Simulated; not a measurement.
Results of a calculation; reference values are marked as such.
All-electron atom: the calcium ion Ca2+ in [Ar]. Level of theory: Dirac Kohn-Sham, PBE, spin-unpolarised, spherical densities, finite nucleus; Fermi nuclear charge, rms radius 3.4776 fm (a radial shooting solver on a logarithmic mesh with Libxc functionals).

Normalised radial functions P(r) = r R(r) (large component), r in bohr:

r,1s1/2
0.003179,0.5370
0.004009,0.6644
0.005097,0.8244
0.006428,1.0098
0.008171,1.2365
0.01031,1.4906
0.0131,1.7875
0.01652,2.1004
0.021,2.4360
0.0267,2.7582
0.03367,3.0219
0.0428,3.1989
0.05398,3.2294
0.06862,3.0732
0.08654,2.7260
0.11,2.1931
0.1387,1.5873
0.1764,0.9815
0.2242,0.5036
0.2828,0.2115
0.3595,0.0646
0.4533,0.0145
0.5763,0.0020
0.7268,0.0002
0.9239,0.0000
1.165,0.0000
1.481,0.0000
1.883,0.0000
2.375,0.0000
3.019,0.0000
3.807,0.0000

1s1/2: eigenvalue -3964.4 eV, 0 radial nodes, <r> = 0.0768 bohr, 90 % of the charge inside 0.137 bohr.

Cost: the calculation behind this needed 0.09 s on one thread (processor not recorded).
